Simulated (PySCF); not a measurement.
C₄H₁₂AlN (SMILES C[N](C)[Al]([CH3])[CH3]), singlet, geometry from GFN2-xTB (such geometries of metal compounds can be far from the true shape); DF-PBE/pcseg-0 run with PySCF.

PySCF was given this input:
```python
from pyscf import gto, scf, dft

mol = gto.Mole()
mol.atom = '''
    Al    0.64335420   -0.34122299    0.24544451
    C     2.26829340   -0.21083888   -0.90180817
    H     3.11216793   -0.73505805   -0.44335818
    H     2.58873028    0.82250464   -1.06674958
    H     2.12311992   -0.65012812   -1.89359136
    C     0.58564143   -1.30283459    1.99060596
    H    -0.14206329   -2.12017088    2.00017160
    H     0.32354707   -0.64753813    2.82701338
    H     1.55949211   -1.74270275    2.22563194
    N    -0.86959466    0.46121669   -0.33175696
    C    -0.97612857    1.19447316   -1.57771989
    C    -2.12379542    0.44966835    0.39507536
    H    -1.73064426    0.74956420   -2.23924094
    H    -1.25929406    2.24035091   -1.40220623
    H    -0.01155851    1.17449329   -2.08530285
    H    -2.44986759    1.46770082    0.64434395
    H    -2.92121778   -0.02308589   -0.19269077
    H    -1.99291887   -0.11135611    1.32057952
'''
mol.basis = 'pcseg-0'
mol.verbose = 4
mol.max_memory = 1800
mol.build()

mf = dft.RKS(mol)
mf.xc = 'pbe'
mf = mf.density_fit(auxbasis='def2-universal-jkfit')
mf.kernel()
```

It wrote (shortened):

```
PySCF version 2.14.0

[INPUT] verbose = 4
[INPUT] num. atoms = 18
[INPUT] num. electrons = 56
[INPUT] charge = 0
[INPUT] spin (= nelec alpha-beta = 2S) = 0
[INPUT] symmetry False subgroup None
[INPUT] Mole.unit = angstrom
[INPUT] Symbol           X                Y                Z      unit          X                Y                Z       unit  Magmom
[INPUT]  1 Al     0.643354200000  -0.341222990000   0.245444510000 AA    1.215763239089  -0.644817998505   0.463822902678 Bohr   0.0
[INPUT]  2 C      2.268293400000  -0.210838880000  -0.901808170000 AA    4.286453296159  -0.398427739610  -1.704170458195 Bohr   0.0
[INPUT]  3 H      3.112167930000  -0.735058050000  -0.443358180000 AA    5.881145041355  -1.389058400157  -0.837825535286 Bohr   0.0
[INPUT]  4 H      2.588730280000   0.822504640000  -1.066749580000 AA    4.891991239569   1.554308505784  -2.015864549695 Bohr   0.0
[INPUT]  5 H      2.123119920000  -0.650128120000  -1.893591360000 AA    4.012115178408  -1.228564092678  -3.578369062243 Bohr   0.0
[INPUT]  6 C      0.585641430000  -1.302834590000   1.990605960000 AA    1.106701909899  -2.462000560710   3.761700086327 Bohr   0.0
[INPUT]  7 H     -0.142063290000  -2.120170880000   2.000171600000 AA   -0.268460710455  -4.006542300478   3.779776526133 Bohr   0.0
[INPUT]  8 H      0.323547070000  -0.647538130000   2.827013380000 AA    0.611415350705  -1.223669720913   5.342281038681 Bohr   0.0
[INPUT]  9 H      1.559492110000  -1.742702750000   2.225631940000 AA    2.947012981320  -3.293230914026   4.205834820684 Bohr   0.0
[INPUT] 10 N     -0.869594660000   0.461216690000  -0.331756960000 AA   -1.643295746784   0.871573228178  -0.626929794318 Bohr   0.0
[INPUT] 11 C     -0.976128570000   1.194473160000  -1.577719890000 AA   -1.844615659663   2.257227135544  -2.981458493379 Bohr   0.0
[INPUT] 12 C     -2.123795420000   0.449668350000   0.395075360000 AA   -4.013391688406   0.849750028385   0.746584228964 Bohr   0.0
[INPUT] 13 H     -1.730644260000   0.749564200000  -2.239240940000 AA   -3.270443670451   1.416471050779  -4.231552103514 Bohr   0.0
[INPUT] 14 H     -1.259294060000   2.240350910000  -1.402206230000 AA   -2.379720883692   4.233649642820  -2.649785744859 Bohr   0.0
[INPUT] 15 H     -0.011558510000   1.174493290000  -2.085302850000 AA   -0.021842418308   2.219470653239  -3.940651273275 Bohr   0.0
[INPUT] 16 H     -2.449867590000   1.467700820000   0.644343950000 AA   -4.629578786548   2.773552582600   1.217633595520 Bohr   0.0
[INPUT] 17 H     -2.921217780000  -0.023085890000  -0.192690770000 AA   -5.520301554410  -0.043626009442  -0.364132782032 Bohr   0.0
[INPUT] 18 H     -1.992918870000  -0.111356110000   1.320579520000 AA   -3.766070852778  -0.210432550197   2.495533618510 Bohr   0.0

nuclear repulsion = 291.931134729859
number of shells = 24
number of NR pGTOs = 138
number of NR cGTOs = 82
basis = pcseg-0
ecp = {}

******** <class 'pyscf.df.df_jk.DFRKS'> ********
method = DFRKS
initial guess = minao
damping factor = 0
level_shift factor = 0
DIIS = <class 'pyscf.scf.diis.CDIIS'>
diis_start_cycle = 1
diis_space = 8
diis_damp = 0
SCF conv_tol = 1e-09
SCF conv_tol_grad = None
SCF max_cycles = 50
direct_scf = False
XC library pyscf.dft.libxc version 7.1.2
    S. Lehtola, C. Steigemann, M. J. T. Oliveira, and M. A. L. Marques,  SoftwareX 7, 1–5 (2018)
XC functionals = pbe
    J. P. Perdew, K. Burke, and M. Ernzerhof,  Phys. Rev. Lett. 77, 3865 (1996)
    J. P. Perdew, K. Burke, and M. Ernzerhof,  Phys. Rev. Lett. 78, 1396 (1997)
    J. P. Perdew, K. Burke, and M. Ernzerhof,  Phys. Rev. Lett. 77, 3865 (1996)
    J. P. Perdew, K. Burke, and M. Ernzerhof,  Phys. Rev. Lett. 78, 1396 (1997)
radial grids:
    Treutler-Ahlrichs [JCP 102, 346 (1995); DOI:10.1063/1.469408] (M4) radial grids

becke partition: Becke, JCP 88, 2547 (1988); DOI:10.1063/1.454033
pruning grids: <function nwchem_prune>
grids dens level: 3
symmetrized grids: False
atomic radii adjust function: <function treutler_atomic_radii_adjust>
small_rho_cutoff = 0
Set gradient conv threshold to 3.16228e-05
Initial guess from minao.
tot grids = 207256
init E= -455.493546820667
  HOMO = -0.268059830096965  LUMO = -0.0683243006919829  gap/eV = 5.43508
cycle= 1 E= -455.503296200275  delta_E= -0.00975  |g|= 0.664  |ddm|= 3.95
  HOMO = -0.0917040039106949  LUMO = 0.023253785228049  gap/eV = 3.12816
cycle= 2 E= -455.227374330067  delta_E= 0.276  |g|=  1.2  |ddm|= 2.18
  HOMO = -0.203519258425185  LUMO = -0.0150996871623836  gap/eV = 5.12716
cycle= 3 E= -455.599767643991  delta_E= -0.372  |g|= 0.304  |ddm|= 1.57
  HOMO = -0.17449683299355  LUMO = -0.0140651624709649  gap/eV = 4.36557
cycle= 4 E= -455.622536416373  delta_E= -0.0228  |g|= 0.0268  |ddm|= 0.34
  HOMO = -0.173595330278733  LUMO = -0.0171225333057434  gap/eV = 4.25784
cycle= 5 E= -455.62272566304  delta_E= -0.000189  |g|= 0.00858  |ddm|= 0.0533
  HOMO = -0.173999830999652  LUMO = -0.0164043122734074  gap/eV = 4.28839
cycle= 6 E= -455.622752079897  delta_E= -2.64e-05  |g|= 0.00198  |ddm|= 0.0164
  HOMO = -0.174316214932287  LUMO = -0.0166663915415568  gap/eV = 4.28987
cycle= 7 E= -455.622753207299  delta_E= -1.13e-06  |g|= 0.000408  |ddm|= 0.00341
  HOMO = -0.174313649391425  LUMO = -0.0166595374603775  gap/eV = 4.28999
cycle= 8 E= -455.622753241475  delta_E= -3.42e-08  |g|= 0.000164  |ddm|= 0.000455
  HOMO = -0.174323764136445  LUMO = -0.016654567267123  gap/eV = 4.29040
cycle= 9 E= -455.622753249367  delta_E= -7.89e-09  |g|= 2.43e-05  |ddm|= 0.000216
  HOMO = -0.174327312674054  LUMO = -0.0166575099258572  gap/eV = 4.29041
cycle= 10 E= -455.622753249531  delta_E= -1.64e-10  |g|= 1.58e-06  |ddm|= 3.51e-05
  HOMO = -0.17432739245783  LUMO = -0.0166572774952995  gap/eV = 4.29042
Extra cycle  E= -455.622753249531  delta_E= -5.68e-13  |g|= 2.37e-06  |ddm|= 4.85e-06
converged SCF energy = -455.622753249531
```
